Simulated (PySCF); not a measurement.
Job file and geometry (Å, from GFN2-xTB) of an NMR shielding run on `COc1ccoc1B(C)Br`, C$_{6}$H$_{8}$BBrO$_{2}$, GIAO PBE0/pcSseg-1 NMR shielding, non-relativistic, gas phase (PySCF 2.14.0, density-fitted response routines); density fitting, a coarse starting grid and PySCF grid level 2 are the driver's defaults:

```
$ OMP_NUM_THREADS=1 python probes_run.py task.json out

{"job": {"kind": "nmr", "xc": "PBE0", "basis": "pcSseg-1"}, "charge": 0, "multiplicity": 1}
C      2.015279    -1.397824     0.799206
O      0.713042    -1.004975     0.421170
C      0.563094     0.266854     0.008611
C      1.540072     1.280589    -0.122161
C      0.864338     2.378400    -0.574866
O     -0.424193     2.126781    -0.729526
C     -0.660396     0.821536    -0.377980
B     -2.062543     0.238867    -0.452728
C     -2.402247    -1.248750    -0.064270
Br    -3.455454     1.380433    -1.025671
H      2.718249    -1.298997    -0.033181
H      1.938536    -2.444472     1.087380
H      2.374371    -0.810486     1.649609
H      2.588503     1.219240     0.083919
H      1.208216     3.366908    -0.812087
H     -3.025636    -1.729263    -0.818733
H     -1.519545    -1.862279     0.089441
H     -2.982446    -1.276243     0.860209
```

**Question.** Write the output of this run.

**Answer.** 
```
coarse grid: 73728 points
cycle   1  E = -2981.7442067836  dE =  5.763e-01  |g| = 9.371e-01  |ddm| = 4.129e+00
cycle   2  E = -2981.6772318519  dE =  6.697e-02  |g| = 9.626e-01  |ddm| = 1.229e+00
cycle   3  E = -2981.8213125926  dE = -1.441e-01  |g| = 3.073e-01  |ddm| = 8.925e-01
cycle   4  E = -2981.8379764116  dE = -1.666e-02  |g| = 8.831e-02  |ddm| = 2.553e-01
cycle   5  E = -2981.8395755232  dE = -1.599e-03  |g| = 2.806e-02  |ddm| = 9.283e-02
cycle   6  E = -2981.8397290444  dE = -1.535e-04  |g| = 8.537e-03  |ddm| = 2.906e-02
cycle   7  E = -2981.8397441501  dE = -1.511e-05  |g| = 1.471e-03  |ddm| = 7.797e-03
cycle   8  E = -2981.8397445673  dE = -4.172e-07  |g| = 6.671e-04  |ddm| = 1.874e-03
final grid: 156928 points
cycle   9  E = -2981.8397425525  dE =  7.809e-08  |g| = 9.984e-04  |ddm| = 2.351e-03
cycle  10  E = -2981.8397422057  dE =  3.468e-07  |g| = 1.596e-03  |ddm| = 2.177e-03
cycle  11  E = -2981.8397427722  dE = -5.665e-07  |g| = 1.523e-04  |ddm| = 1.378e-03
cycle  12  E = -2981.8397427779  dE = -5.750e-09  |g| = 1.452e-05  |ddm| = 1.263e-04
cycle  13  E = -2981.8397427779  dE = -4.138e-11  |g| = 6.772e-06  |ddm| = 1.988e-05
converged SCF energy = -2981.8397427779

GIAO shielding tensors (ppm)
atom      isotropic    diamagn.    paramagn.     s11        s22        s33       span
  0 C      128.279     244.528    -116.249    100.854    102.435    181.549     80.695
  1 O      243.825     400.355    -156.530    135.224    274.390    321.860    186.635
  2 C       13.771     252.811    -239.040    -43.764     -3.052     88.129    131.892
  3 C       82.586     259.770    -177.184      5.035     79.579    163.145    158.110
  4 C       31.367     252.677    -221.310    -51.874     34.767    111.209    163.083
  5 O       33.334     398.167    -364.833   -130.744    -27.040    257.785    388.528
  6 C       33.544     256.255    -222.711    -37.213     33.297    104.548    141.761
  7 B       42.192     188.154    -145.962     -3.599     28.185    101.989    105.588
  8 C      175.311     253.927     -78.617    155.870    179.477    190.585     34.715
  9 Br    2275.410    3123.855    -848.444   1719.258   2342.116   2764.857   1045.598
 10 H       27.800      29.300      -1.500     24.430     25.240     33.729      9.299
 11 H       27.329      28.540      -1.211     22.740     25.875     33.371     10.630
 12 H       27.810      29.345      -1.535     24.538     25.106     33.785      9.246
 13 H       25.409      32.633      -7.224     22.661     25.651     27.917      5.256
 14 H       24.022      29.514      -5.493     20.806     25.346     25.913      5.107
 15 H       30.695      28.714       1.981     25.696     30.348     36.039     10.343
 16 H       29.611      34.431      -4.820     22.597     29.381     36.855     14.258
 17 H       30.760      29.328       1.432     26.428     29.418     36.434     10.006
```

Relativistic effects, spin–orbit coupling among them, are left out; they matter for Br and for the light atoms bonded to it.

Size and cost of the density-fitted run: 234 basis functions, 2.7 min wall time (2.4 min CPU) on 1 thread of an Intel Xeon, shared host; peak memory 1.1 GiB.
